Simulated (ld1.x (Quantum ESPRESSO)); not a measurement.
## LDA (PZ) ultrasoft dataset for hafnium (Hf), fully relativistic all-electron reference.

ld1.x (Quantum ESPRESSO) 7.5 input, shortened:

```
&input
   title='Hf', zed=72., rel=2, dft='PZ', iswitch=3,
   config='[Xe] 4f14 5d2 6s2 6p0', rel_dist='average'
 /
 &inputp
   pseudotype=3, tm=.true., lloc=-1, rcloc=2.20,
   nlcc=.false.,
   which_augfun='PSQ', rmatch_augfun=1.25
 /
6
6S  1  0   2.00   0.00  1.80  2.10  0.0
6S  1  0   0.00   0.90  1.80  2.10  0.0
6P  2  1   0.00   0.00  3.75  4.15  0.0
6P  2  1   0.00   1.95  3.75  4.15  0.0
5D  3  2   2.00   0.00  1.95  2.55  0.0
5D  3  2   0.00   0.10  1.95  2.55  0.0
 &test
   configts(1)='5d2 6s2 6p0'
 /
```

Open shells are filled in proportion to 2j + 1 (rel_dist='average').

All-electron outer shells of the reference configuration (LDA (PZ), scalar-relativistic, ld1.x):

```json
{"shell": "5p", "level (eV)": "-35.71", "outermost node (bohr)": "0.60", "outermost maximum (bohr)": "1.16"}
{"shell": "4f", "level (eV)": "-17.03", "outermost node (bohr)": "–", "outermost maximum (bohr)": "0.45"}
{"shell": "6s", "level (eV)": "-5.27", "outermost node (bohr)": "1.37", "outermost maximum (bohr)": "2.89"}
{"shell": "5d", "level (eV)": "-2.87", "outermost node (bohr)": "0.67", "outermost maximum (bohr)": "1.71"}
{"shell": "6p", "level (eV)": "-1.47", "outermost node (bohr)": "1.66", "outermost maximum (bohr)": "4.05"}
```

Does the generator finish with these settings?

No. ld1.x (Quantum ESPRESSO) 7.5 stopped with "run_pseudo: Errors in PS-KS equation": the pseudo-atom solver did not find the valence states with the expected number of nodes, which is the usual sign of a ghost state. Before that it printed "Warning: n=1, l=0 expected 0 nodes, found 1".

Timing: the run behind this lasted 1.1 s of wall time on one thread (processor not recorded).
